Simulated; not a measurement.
Nudged elastic band run: BrCl₃FHHf

Input:

```yaml
crystal:
  periodic: [false, false, false]
  atoms:
    - { symbol: Hf, position_ang: [0.011532, 0.00393, 0.036993] }
    - { symbol: Cl, position_ang: [-0.170101, 0.352555, 2.366572] }
    - { symbol: Cl, position_ang: [2.115024, 0.329579, -0.942994] }
    - { symbol: F, position_ang: [-0.92327, 1.50983, -0.599224] }
    - { symbol: Cl, position_ang: [-1.247698, -1.73808, -0.896239] }
    - { symbol: Br, position_ang: [1.576153, -2.513781, 1.25603] }
    - { symbol: H, position_ang: [1.334761, -2.089033, 2.596762] }
basis:
  gaussian: { orbitals: def2-SVP }
hamiltonian:
  xc: pbe0
  dispersion: d4
neb:
  order_check: false
  images: 7
  f_tol: 0.05
  max_iterations: 60
  final_atoms:
    - { symbol: Hf, position_ang: [0.52962228, -0.34247021, -0.1779129] }
    - { symbol: Cl, position_ang: [-0.76341056, -0.6778672, 2.54603468] }
    - { symbol: Cl, position_ang: [1.59416806, 0.06675613, -2.20453618] }
    - { symbol: F, position_ang: [0.14614299, 1.41920711, 0.40619608] }
    - { symbol: Cl, position_ang: [-1.33160275, -1.60385828, -0.82752838] }
    - { symbol: Br, position_ang: [2.31541668, -1.60548643, 1.07344308] }
    - { symbol: H, position_ang: [0.20606429, -1.40128112, 3.00220361] }
  initial_path:
    images:
      - { positions_ang: [[0.011532, 0.00393, 0.036993], [-0.170101, 0.352555, 2.366572], [2.115024, 0.329579, -0.942994], [-0.92327, 1.50983, -0.599224], [-1.247698, -1.73808, -0.896239], [1.576153, -2.513781, 1.25603], [1.334761, -2.089033, 2.596762]] }
      - { positions_ang: [[0.0060699, 0.00492021, 0.03180717], [-0.12053329, 0.25313541, 2.49630447], [2.17491426, 0.25623167, -0.92083735], [-0.93244314, 1.53998451, -0.5995442], [-1.23521915, -1.81328964, -0.88344409], [1.57717078, -2.47993858, 1.16629022], [1.22644164, -1.90604357, 2.52732378]] }
      - { positions_ang: [[0.0006078, 0.00591042, 0.02662133], [-0.07096558, 0.15371581, 2.62603694], [2.23480451, 0.18288434, -0.89868069], [-0.94161627, 1.57013901, -0.5998644], [-1.22274029, -1.88849928, -0.87064918], [1.57818855, -2.44609615, 1.07655043], [1.11812227, -1.72305415, 2.45788556]] }
      - { positions_ang: [[-0.00485429, 0.00690062, 0.0214355], [-0.02139787, 0.05429622, 2.75576942], [2.29469477, 0.10953701, -0.87652404], [-0.95078941, 1.60029352, -0.6001846], [-1.21026144, -1.96370892, -0.85785428], [1.57920633, -2.41225373, 0.98681065], [1.00980291, -1.54006472, 2.38844734]] }
      - { positions_ang: [[-0.01031639, 0.00789083, 0.01624967], [0.02816984, -0.04512337, 2.88550189], [2.35458503, 0.03618968, -0.85436738], [-0.95996254, 1.63044803, -0.6005048], [-1.19778259, -2.03891857, -0.84505937], [1.58022411, -2.3784113, 0.89707087], [0.90148355, -1.3570753, 2.31900912]] }
      - { positions_ang: [[0.12466828, -0.07969943, -0.03229097], [-0.16972526, -0.20330933, 2.80063509], [2.16448079, 0.04383129, -1.19190958], [-0.68343616, 1.5776378, -0.34882958], [-1.23123763, -1.9301535, -0.84067662], [1.76402225, -2.18518008, 0.94116392], [0.72762873, -1.36812675, 2.48980774]] }
      - { positions_ang: [[0.25965295, -0.16728969, -0.08083162], [-0.36762036, -0.36149529, 2.71576829], [1.97437654, 0.05147291, -1.52945178], [-0.40690978, 1.52482757, -0.09715436], [-1.26469267, -1.82138842, -0.83629387], [1.94782039, -1.99194886, 0.98525698], [0.55377392, -1.37917821, 2.66060637]] }
      - { positions_ang: [[0.39463761, -0.25487995, -0.12937226], [-0.56551546, -0.51968125, 2.63090148], [1.7842723, 0.05911452, -1.86699398], [-0.13038339, 1.47201734, 0.15452086], [-1.29814771, -1.71262335, -0.83191112], [2.13161854, -1.79871765, 1.02935003], [0.3799191, -1.39022966, 2.83140499]] }
      - { positions_ang: [[0.52962228, -0.34247021, -0.1779129], [-0.76341056, -0.6778672, 2.54603468], [1.59416806, 0.06675613, -2.20453618], [0.14614299, 1.41920711, 0.40619608], [-1.33160275, -1.60385828, -0.82752838], [2.31541668, -1.60548643, 1.07344308], [0.20606429, -1.40128112, 3.00220361]] }
```

Command:

```bash
$ dft run input.yaml --threads 4 --pin off --max-ram 5120MiB --backend cpu --events-out ev --progress --plain --runs-dir out
```

Output, in part (warnings, iteration lines, the closing report on the highest movable image, with atoms numbered from 0):

```
NEB end point (image 0): max|allowed force component| = 6.145e-3 eV/Å (the criterion of neb.relax_end_points is 1.000e-2)
NEB end point (image 8): max|allowed force component| = 2.584e-2 eV/Å (the criterion of neb.relax_end_points is 1.000e-2)
NEB iter   1: max|band force component| = 4.547e0 eV/Å  barrier→ = 2.5465 eV  barrier← = 2.5151 eV  Δτ_max = 0.2000 Å  (254 SCF iters)
NEB iter   2: max|band force component| = 1.823e0 eV/Å  barrier→ = 1.2087 eV  barrier← = 1.1774 eV  Δτ_max = 0.1997 Å  (246 SCF iters)
NEB iter   3: max|band force component| = 1.281e0 eV/Å  barrier→ = 0.6720 eV  barrier← = 0.6406 eV  Δτ_max = 0.2000 Å  (242 SCF iters)
NEB iter   4: max|band force component| = 9.923e-1 eV/Å  barrier→ = 0.4564 eV  barrier← = 0.4251 eV  Δτ_max = 0.2000 Å  (227 SCF iters)
NEB iter   5: max|band force component| = 6.369e-1 eV/Å  barrier→ = 0.3885 eV  barrier← = 0.3572 eV  Δτ_max = 0.2000 Å  (224 SCF iters)
NEB iter   6: max|band force component| = 5.575e-1 eV/Å  barrier→ = 0.3735 eV  barrier← = 0.3422 eV  Δτ_max = 0.0934 Å  (223 SCF iters)
NEB iter   7: max|band force component| = 6.852e-1 eV/Å  barrier→ = 0.3629 eV  barrier← = 0.3315 eV  Δτ_max = 0.0471 Å  (217 SCF iters)
NEB iter   8: max|band force component| = 4.550e-1 eV/Å  barrier→ = 0.3532 eV  barrier← = 0.3219 eV  CI = image 4  Δτ_max = 0.0466 Å  (216 SCF iters)
NEB iter   9: max|band force component| = 1.773e-1 eV/Å  barrier→ = 0.3520 eV  barrier← = 0.3207 eV  CI = image 4  Δτ_max = 0.0691 Å  (221 SCF iters)
NEB iter  10: max|band force component| = 2.367e-1 eV/Å  barrier→ = 0.3512 eV  barrier← = 0.3199 eV  CI = image 4  Δτ_max = 0.0346 Å  (219 SCF iters)
NEB iter  11: max|band force component| = 1.304e-1 eV/Å  barrier→ = 0.3506 eV  barrier← = 0.3192 eV  CI = image 4  Δτ_max = 0.0682 Å  (224 SCF iters)
NEB iter  12: max|band force component| = 1.382e-1 eV/Å  barrier→ = 0.3500 eV  barrier← = 0.3186 eV  CI = image 4  Δτ_max = 0.0297 Å  (219 SCF iters)
NEB iter  13: max|band force component| = 8.390e-2 eV/Å  barrier→ = 0.3493 eV  barrier← = 0.3180 eV  CI = image 4  Δτ_max = 0.0256 Å  (223 SCF iters)
NEB iter  14: max|band force component| = 3.533e-2 eV/Å  barrier→ = 0.3487 eV  barrier← = 0.3174 eV  CI = image 4  Δτ_max = 0.0276 Å  (224 SCF iters)
NEB iter  15: max|band force component| = 5.197e-2 eV/Å  barrier→ = 0.3481 eV  barrier← = 0.3167 eV  CI = image 4  Δτ_max = 0.0347 Å  (32 SCF iters)
NEB iter  16: max|band force component| = 3.854e-2 eV/Å  barrier→ = 0.3475 eV  barrier← = 0.3162 eV  CI = image 4  Δτ_max = 0.0312 Å  (221 SCF iters)
NEB iter  17: max|band force component| = 4.272e-2 eV/Å  barrier→ = 0.3470 eV  barrier← = 0.3156 eV  CI = image 4  Δτ_max = 0.0296 Å  (32 SCF iters)
NEB iter  18: max|band force component| = 9.143e-2 eV/Å  barrier→ = 0.3465 eV  barrier← = 0.3152 eV  CI = image 4  Δτ_max = 0.0347 Å  (32 SCF iters)
NEB iter  19: max|band force component| = 6.287e-2 eV/Å  barrier→ = 0.3462 eV  barrier← = 0.3148 eV  CI = image 4  Δτ_max = 0.0695 Å  (219 SCF iters)
NEB iter  20: max|band force component| = 4.311e-2 eV/Å  barrier→ = 0.3459 eV  barrier← = 0.3145 eV  CI = image 4  Δτ_max = 0.0355 Å  (218 SCF iters)
NEB iter  21: max|band force component| = 7.831e-2 eV/Å  barrier→ = 0.3457 eV  barrier← = 0.3143 eV  CI = image 4  Δτ_max = 0.0685 Å  (32 SCF iters)
NEB iter  22: max|band force component| = 8.537e-2 eV/Å  barrier→ = 0.3454 eV  barrier← = 0.3140 eV  CI = image 4  Δτ_max = 0.0347 Å  (219 SCF iters)
NEB iter  23: max|band force component| = 4.089e-2 eV/Å  barrier→ = 0.3452 eV  barrier← = 0.3139 eV  CI = image 4  Δτ_max = 0.0000 Å  (419 SCF iters)
Total energy: -111617.53328172 eV, -4101.8686910219 hartree
Atom 0 at     0.228766    -0.339991     0.021967 Å, force     0.000590     0.000823    -0.002735 eV/Å
Atom 1 at    -0.071994     0.010428     2.571698 Å, force     0.001818     0.004560     0.000616 eV/Å
Atom 2 at     2.058158     0.210310    -1.307670 Å, force    -0.000637    -0.000134     0.002567 eV/Å
Atom 3 at    -0.709677     1.301685    -0.057289 Å, force    -0.001649    -0.000918     0.001715 eV/Å
Atom 4 at    -1.218029    -1.751537    -1.123228 Å, force     0.000299    -0.001079    -0.001362 eV/Å
Atom 5 at     1.612889    -2.335850     1.329054 Å, force    -0.000053    -0.001673    -0.000100 eV/Å
Atom 6 at     0.796288    -1.240046     2.383368 Å, force    -0.000367    -0.001580    -0.000701 eV/Å
Dipole moment:     0.073149    -0.128878     0.332779 e Å
```

The run converged. The band force fell under the threshold earlier too, but the program's further tests of the path sent the band on. A vibrational analysis at the climbing image gives one clearly imaginary mode, 191i cm⁻¹: a first-order saddle point. The orbitals stay closed-shell, which can raise the energy where a bond breaks towards radicals; this wasn't checked here.

Final band (atoms are numbered from 1 in the order of the input):

```
image  path coordinate (Å)  energy (eV)  Br6–H7 (Å)  Cl2–H7 (Å)
    0                 0.00         0.00        1.43        2.88
    1                 0.37         0.02        1.43        2.49
    2                 0.73         0.10        1.45        2.16
    3                 1.10         0.24        1.52        1.86
    4                 1.46         0.35        1.73        1.53
    5                 2.06         0.26        2.20        1.33
    6                 2.66         0.18        2.47        1.31
    7                 3.26         0.08        2.64        1.30
    8                 3.86         0.03        2.87        1.29
```

The run took 7.1 min on 4 threads of AMD EPYC 7B13 (Zen 3) (shared host), peak memory 0.46 GiB.
